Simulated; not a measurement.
Results of a calculation; reference values are marked as such.
Q: These are the eigenvalues of the occupied orbitals of an atom or ion with whole-number occupations (hartree). Code: a radial shooting solver on a logarithmic mesh with Libxc functionals. Model: scalar-relativistic Kohn-Sham, PBE, spin-polarised, spherical densities, point nucleus.

1s up: -5672.387
1s down: -5672.387
2s up: -1109.922
2s down: -1109.922
2p up: -875.7082
2p down: -875.7081
3s up: -289.9454
3s down: -289.9454
3p up: -226.6457
3p down: -226.6456
3d up: -181.8793
3d down: -181.8793
4s up: -78.58822
4s down: -78.58815
4p up: -58.05949
4p down: -58.05941
4d up: -40.99528
4d down: -40.99520
4f up: -24.07588
4f down: -24.07580
5s up: -18.45667
5s down: -18.45653
5p up: -11.82718
5p down: -11.82707
5d up: -5.90014
5d down: -5.89998
6s up: -2.70662
6s down: -2.70589
6p up: -1.18735
6p down: -1.18648
5f up: -0.52474
5f down: -0.52427
7s up: -0.24667
7s down: -0.23264
7p up: -0.07760

Which element is it, and in what charge state? The configuration may be excited. Open shells, if any, are filled with parallel spins first.

A: Z = 103, lawrencium, charge 0: Lr in [Rn] 5f14 7s2 7p1. The list shows which subshells hold electrons but not how many an open one holds; the 1s level, -5672.4 hartree, gives Z - s = 106.5 by -(Z - s)^2/2, which with screening and relativity narrows Z to a few neighbours, and the depths of the outer levels then fix element, charge and occupations together.

Run time: the run behind this needed 0.8 s of wall time on one thread (processor not recorded).
